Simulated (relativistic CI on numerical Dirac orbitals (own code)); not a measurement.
## One change at a time: Rg⁶⁶⁺

Base calculation: Dirac-Coulomb-Breit CI, KLI orbitals optimised for each configuration, QED by a radiative potential, unscaled Slater integrals.

CI space (outside the closed core [Ar] 3d10): 4s²4p⁶4d⁹, 4s²4p⁶4d⁸4f, 4s²4p⁵4d¹⁰, 4s²4p⁵4d⁹4f, 4s4p⁶4d¹⁰, 4s4p⁶4d⁹4f, 4s²4p⁶4d⁸5s, 4s²4p⁶4d⁷4f5s, 4s²4p⁶4d⁸5p, 4s²4p⁵4d⁹5s, 4s²4p⁶4d⁸5f, 4s²4p⁶4d⁷5s5p, 4p⁶4d¹⁰4f, 4s²4p⁵4d⁹5d, 4s²4p⁶4d⁸6p, 4p⁶4d¹⁰5p, 4p⁶4d⁹4f², 4p⁶4d⁸4f³, 4p⁵4d¹⁰4f², 4p⁵4d⁹4f³, 4p⁶4d⁸4f²5s, 4s²4p⁶4d⁷5s², 4s²4p⁶4d⁶4f5s², 4s²4p⁵4d⁷4f5s², 4s4p⁶4d⁷4f5s², 4p⁶4d¹⁰5s, 4p⁵4d¹⁰4f5s. Double excitations out of closed p, d and f shells are left out; levels of such configurations are missing from the list, as are those of other unlisted configurations, and high levels can miss mixing partners. These lack a partner that the ground configuration has and come out too high: 4s²4p⁶4d⁸5p, 4s²4p⁵4d⁹5s, 4s²4p⁶4d⁸5f, 4s²4p⁵4d⁹5d, 4s²4p⁶4d⁸6p.

Variants: (1) P86 correlation estimate; (2) Breit term removed; (3) non-relativistic limit. Shifts of the energy above 4s²4p⁶4d⁹ ²D5/2, in eV, for the lowest level and the first level of each name with at least 55 % of one term (blank where a level changes its place among those of its configuration and J or its character, or is not in the variant):

| Level | Base | Δ(1) | Δ(2) | Δ(3) |
| --- | --- | --- | --- | --- |
| 4s²4p⁶4d⁹ ²D5/2 | 0.000 | 0.000 | 0.000 | 0.000 |
| 4s²4p⁶4d⁹ ²D3/2 | 144.798 | -0.002 | +2.087 | -144.798 |
| 4s²4p⁶4d⁸4f ⁴I°15/2 | 418.787 | +2.550 | +3.823 | -53.363 |
| 4s²4p⁶4d⁸4f ⁴H°13/2 | 423.116 | +2.550 | +3.538 | -55.873 |
| 4s²4p⁵4d¹⁰ ²P°3/2 | 485.283 | +0.981 | +3.330 | -179.649 |
| 4s²4p⁶4d⁸4f ⁴F°3/2 | 511.341 | +2.535 | +3.334 |  |
| 4s²4p⁶4d⁸4f ⁴I°11/2 | 519.336 | +2.550 | +4.339 |  |
| 4s²4p⁶4d⁸4f ²K°13/2 | 523.362 | +2.550 | +4.841 |  |
| 4s²4p⁶4d⁸4f ²I°11/2 | 538.857 | +2.550 | +4.290 |  |
| 4s²4p⁶4d⁸4f ⁴I°13/2 | 563.485 | +2.550 | +5.695 |  |
| 4s²4p⁶4d⁸4f ²K°15/2 | 567.890 | +2.550 | +6.264 | -193.845 |

At this charge energies of transitions that change n are usually good to better than 1 %, and those within a shell (Δn = 0) to a few per cent.

Ionisation energy from the two ground configurations alone: base 4808.17 eV; P86 correlation estimate 4810.64 eV; Breit term removed 4812.32 eV.

LS names give the leading component of a level, which can be under half, so a name can repeat, a term be missing and a line seem to break the LS rules.

Run times: 4 timed runs behind this took 9.1 to 11 s of wall time each, on one thread of Intel Xeon Platinum 8223CL (Skylake/Cascade Lake). The hosts were shared, so the times are rough.
